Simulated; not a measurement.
Cu2 (SMILES [Cu][Cu]), singlet, geometry from GFN2-xTB (such geometries of metal compounds can be far from the true shape). Base run: CAM-B3LYP/6-31G run with an electronic-structure code.

Input for the program:
Input:
```yaml
crystal:
  periodic: [false, false, false]
  atoms:
    - {symbol: Cu, position_ang: [-0.00000000, -0.00000000, -1.11239335]}
    - {symbol: Cu, position_ang: [0.00000000, 0.00000000, 1.11239335]}
basis:
  gaussian:
    orbitals: 6-31G
hamiltonian:
  xc: cam_b3lyp
```

Each row names what was changed in the base input (with any setting that the change needs).

```json
[
 {"change": "base", "ΔE vs base (kcal/mol)": "0.000", "<S^2>": "0.000"},
 {"change": "reference = unrestricted", "ΔE vs base (kcal/mol)": "-0.410", "<S^2>": "0.254"},
 {"change": "charge = 0; multiplicity = 3", "ΔE vs base (kcal/mol)": "[?]", "<S^2>": "[?]"},
 {"change": "charge = -1; multiplicity = 2; reference = restricted open-shell", "ΔE vs base (kcal/mol)": "-10.52", "<S^2>": "0.750"},
 {"change": "charge = 0; multiplicity = 5", "ΔE vs base (kcal/mol)": "[?]", "<S^2>": "[?]"},
 {"change": "charge = 2; multiplicity = 1", "ΔE vs base (kcal/mol)": "494.5", "<S^2>": "0.000"},
 {"change": "charge = 1; multiplicity = 2", "ΔE vs base (kcal/mol)": "152.7", "<S^2>": "0.777"},
 {"change": "charge = -1; multiplicity = 2", "ΔE vs base (kcal/mol)": "-12.95", "<S^2>": "0.794"},
 {"change": "charge = 1; multiplicity = 4", "ΔE vs base (kcal/mol)": "188.1", "<S^2>": "3.765"}
]
```

### Question
Fill in the missing entries.

### Answer

- charge = 0; multiplicity = 3, ΔE vs base (kcal/mol): 11.33
- charge = 0; multiplicity = 3, <S^2>: 2.059
- charge = 0; multiplicity = 5, ΔE vs base (kcal/mol): 68.4
- charge = 0; multiplicity = 5, <S^2>: 6.015

All states are at the same geometry, so the differences are vertical. Another spin state of an ion may lie lower. Anions depend strongly on diffuse functions, and one that lies above the neutral species isn't bound at this level. A row whose <S^2> is well above S(S+1) is a mixture of spin states.
